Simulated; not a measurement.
Species: Bk VII. Configuration: [Rn] 5f5.

Method: scalar-relativistic Kohn-Sham, r2SCAN, spin-unpolarised, spherical densities, finite nucleus; meta-GGA in the generalised Kohn-Sham scheme; Fermi nuclear charge, rms radius 5.82 fm (estimated from 0.836 A^(1/3) + 0.57 fm); computed with a radial shooting solver on a logarithmic mesh with Libxc functionals.

Energy parts (hartree):
part                       energy
total                 -32044.1225
kinetic                38542.8731
electron-nucleus      -81619.6300
Hartree                11549.3901
exchange-correlation    -516.7557

Orbitals (lengths in bohr, moments of r in powers of bohr; <r^-3> diverges for s and p1/2; r(90%) holds 90 % of the orbital's charge):
1s: occ. 2; eigenvalue (hartree) -4861.483; <1/r> 135.3; r(90%) 0.0235; <r^4> 1.472e-07
2s: occ. 2; eigenvalue (hartree) -931.9121; <1/r> 31.95; r(90%) 0.0828; <r^4> 0.00001960
2p: occ. 6; eigenvalue (hartree) -759.7955; <1/r> 25.86; r(90%) 0.0819; <r^-3> 59720; <r^4> 0.00001889
3s: occ. 2; eigenvalue (hartree) -242.2543; <1/r> 11.73; r(90%) 0.201; <r^4> 0.0006881
3p: occ. 6; eigenvalue (hartree) -194.9188; <1/r> 10.03; r(90%) 0.212; <r^-3> 14820; <r^4> 0.0008569
3d: occ. 10; eigenvalue (hartree) -156.9900; <1/r> 9.234; r(90%) 0.200; <r^-3> 1560; <r^4> 0.0006682
4s: occ. 2; eigenvalue (hartree) -66.28590; <1/r> 5.129; r(90%) 0.419; <r^4> 0.01350
4p: occ. 6; eigenvalue (hartree) -50.80620; <1/r> 4.455; r(90%) 0.459; <r^-3> 4012; <r^4> 0.01923
4d: occ. 10; eigenvalue (hartree) -36.29186; <1/r> 4.019; r(90%) 0.486; <r^-3> 389.6; <r^4> 0.02383
4f: occ. 14; eigenvalue (hartree) -21.36580; <1/r> 3.678; r(90%) 0.494; <r^-3> 88.86; <r^4> 0.02524
5s: occ. 2; eigenvalue (hartree) -17.50974; <1/r> 2.348; r(90%) 0.847; <r^4> 0.2276
5p: occ. 6; eigenvalue (hartree) -12.59605; <1/r> 2.018; r(90%) 0.960; <r^-3> 1005; <r^4> 0.3741
5d: occ. 10; eigenvalue (hartree) -7.65083; <1/r> 1.706; r(90%) 1.13; <r^-3> 83.23; <r^4> 0.7019
6s: occ. 2; eigenvalue (hartree) -4.83558; <1/r> 1.054; r(90%) 1.78; <r^4> 4.380
6p: occ. 6; eigenvalue (hartree) -3.50398; <1/r> 0.8723; r(90%) 2.10; <r^-3> 203.2; <r^4> 8.543
5f: occ. 5; eigenvalue (hartree) -3.03418; <1/r> 1.249; r(90%) 1.59; <r^-3> 11.48; <r^4> 2.726

The highest occupied level is 5f at -82.564 eV. For comparison, the ionisation energy in NIST's Atomic Spectra Database is 90 eV (theoretical). In exact Kohn-Sham theory the highest level is minus the ionisation energy, but local and semilocal functionals leave it too shallow, through self-interaction and a potential that decays too fast; potentials with the right tail come closer. The density falls to 0.001 e/bohr^3 at r = 3.01 bohr. Summed over all electrons, <r^2> = 39.66 bohr^2, which gives a Langevin (diamagnetic) susceptibility term of -31.4 x 10^-6 cm^3/mol. The electron density at the nucleus is 1.054e+07 e/bohr^3 (large components only).

Beside tabulated values, note that spin-unpolarised runs miss the spin-polarisation part of the exchange energy of open shells, and scalar-relativistic runs lack spin-orbit coupling.

Run time: the run behind this needed 0.13 s (wall time) on one thread (processor not recorded).
